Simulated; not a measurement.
Geometry optimisation, DFT PBE, scalar-relativistic, plane waves, PAW.

Input file:

```yaml
crystal:
  lattice:
    - [6.36, 0.0, 0.0]
    - [-3.18, 5.507922, 0.0]
    - [0.0, 0.0, 14.15]
  atoms:
    - { symbol: W, position: [0.0, 0.0, 0.1819788] }
    - { symbol: S, position: [0.3333333, 0.1666667, 0.2932862] }
    - { symbol: S, position: [0.3333333, 0.1666667, 0.0706714] }
    - { symbol: W, position: [0.0, 0.5, 0.1819788] }
    - { symbol: S, position: [0.3333333, 0.6666667, 0.2932862] }
    - { symbol: S, position: [0.3333333, 0.6666667, 0.0706714] }
    - { symbol: W, position: [0.5, 0.0, 0.1819788] }
    - { symbol: S, position: [0.8333333, 0.1666667, 0.2932862] }
    - { symbol: S, position: [0.8333333, 0.1666667, 0.0706714] }
    - { symbol: W, position: [0.5, 0.5, 0.1819788] }
    - { symbol: S, position: [0.8333333, 0.6666667, 0.2932862] }
    - { symbol: S, position: [0.8333333, 0.6666667, 0.0706714] }
    - { symbol: In, position: [0.0764508, 0.141088, 0.434629], spin: 1.0 }
magnetization:
  spin_polarized: true
basis:
  ecutwfc: 420.0
kpoints:
  mp_grid: { grid: [3, 3, 1] }
hamiltonian:
  xc: pbe
  pseudopotentials: { kind: paw, paw: { folder: soft_1 } }
scf:
  occupations: { method: fermi_dirac, width: 0.02 }
  lower_state_search: "off"
relax:
  f_tol: 0.03
  max_steps: 60
  adjacent_minimum: "off"
```

Command:

```bash
$ dft run input.yaml --threads 4 --pin off --max-ram 10240MiB --backend cpu --events-out ev --progress --plain --runs-dir out
```

Problem. Where does it end, and by what steps?

Solution. The forces met the threshold. Limits of this set-up: slab without dipole correction. After 7 steps the energy has fallen by 0.424 eV; In13 moved furthest, 0.73 Å.

```tsv
step	energy less start (eV)	largest force component (eV/Å)	accepted
0	0.0000	1.961	yes
1	-0.3117	0.580	yes
2	-0.3697	0.290	yes
3	-0.3915	0.090	yes
4	-0.4118	0.085	yes
5	-0.4236	0.038	yes
6	-0.4239	0.045	yes
7	-0.4242	0.025	yes
```

```xyz
13
Lattice="6.3600 0.0000 0.0000 -3.1800 5.5079 0.0000 0.0000 0.0000 14.1500" Properties=species:S:1:pos:R:3
W 0.003 0.027 2.543
S 1.597 0.978 4.130
S 1.592 0.976 0.977
W -1.583 2.832 2.548
S 0.003 3.729 4.150
S 0.003 3.730 0.959
W 3.183 0.035 2.549
S 4.769 0.978 4.130
S 4.774 0.976 0.977
W 1.589 2.832 2.548
S 3.183 3.720 4.152
S 3.183 3.721 0.954
In 0.003 0.110 6.434
```

Whether the end is a true minimum wasn't checked by a vibrational analysis.

Time of the run: 89 s on 4 threads of Arm Neoverse V2, on a shared host, peak memory 1.1 GiB.
